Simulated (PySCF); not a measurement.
Compound: (Me)1Al(OSiH2)2O, CH7AlO3Si2.
Geometry (PBE0-D3(BJ)/def2-SVP, Å), atoms numbered from 1 in this order:
```xyz
14
CH7AlO3Si2 angstrom
Al    -0.9666   -0.2326    0.0539
C     -2.8444   -0.6577    0.1489
O     -0.2161    0.5519   -1.2784
Si     1.3753    0.9656   -1.4762
O      2.2145    0.4859   -0.1196
Si     1.8024   -0.2505    1.3163
O      0.1781   -0.5691    1.2909
H     -3.4117    0.2053    0.5356
H     -3.0362   -1.5064    0.8227
H     -3.2537   -0.8956   -0.8450
H      1.9419    0.2659   -2.6614
H      1.5035    2.4412   -1.6252
H      2.5700   -1.5196    1.4411
H      2.1237    0.6719    2.4398
```

Method: TDDFT CAM-B3LYP/def2-SVPD, vertical, gas phase, core orbitals frozen in the response (PySCF).

Ground-to-excited transition dipoles (e·a0, same axes as the geometry; the sign carries no meaning), for the states with f of 0.002 or more among the lowest 9:

```json
{"state": "S3", "E (eV)": "7.550", "μx": "-1.086", "μy": "-0.198", "μz": "0.072"}
{"state": "S4", "E (eV)": "7.659", "μx": "0.082", "μy": "-0.094", "μz": "-0.053"}
{"state": "S5", "E (eV)": "7.740", "μx": "-0.046", "μy": "0.130", "μz": "-0.295"}
{"state": "S6", "E (eV)": "7.823", "μx": "-0.072", "μy": "-0.276", "μz": "-0.113"}
{"state": "S7", "E (eV)": "8.065", "μx": "0.064", "μy": "-0.145", "μz": "0.339"}
{"state": "S8", "E (eV)": "8.082", "μx": "0.086", "μy": "-0.157", "μz": "0.377"}
{"state": "S9", "E (eV)": "8.100", "μx": "-0.515", "μy": "-0.153", "μz": "0.031"}
```

**Question.** What oscillator strength does each state have?

**Answer.** f = (2/3) ΔE |μ|² with ΔE in hartree (27.2114 eV).

| state | \|μ\|² (au) | \|μ\| (D) | f |
| --- | --- | --- | --- |
| S3 | 1.224 | 2.81 | 0.226 |
| S4 | 0.018 | 0.35 | 0.003 |
| S5 | 0.106 | 0.83 | 0.020 |
| S6 | 0.094 | 0.78 | 0.018 |
| S7 | 0.140 | 0.95 | 0.028 |
| S8 | 0.174 | 1.06 | 0.034 |
| S9 | 0.290 | 1.37 | 0.057 |

**Question.** What angle do the transition dipoles of S5 and S9 make?

**Answer.** |cos θ| = |μa·μb| / (|μa| |μb|) = 0.03, so θ ≈ 88° (taken between 0 and 90°, since the signs are arbitrary).

**Question.** What peak molar absorption coefficient would the strongest computed level give as a lone Gaussian band 0.5 eV wide at half height?

**Answer.** ε(max) = 2.175×10⁸ f / FWHM, with the width in cm⁻¹. S3: 2.175×10⁸ × 0.2263 / 4033 ≈ 12000 L mol⁻¹ cm⁻¹.

All these states lie below the vertical ionisation energy of 10.52 eV (ΔSCF).

One conformer stands for the species.

Timing: the TDDFT CAM-B3LYP/def2-SVPD run behind this (14 atoms in its input) took 9.2 min on one thread of Intel Xeon at 2.5 GHz, with a peak memory of 1.3 GiB. The host was shared, so the time is rough.
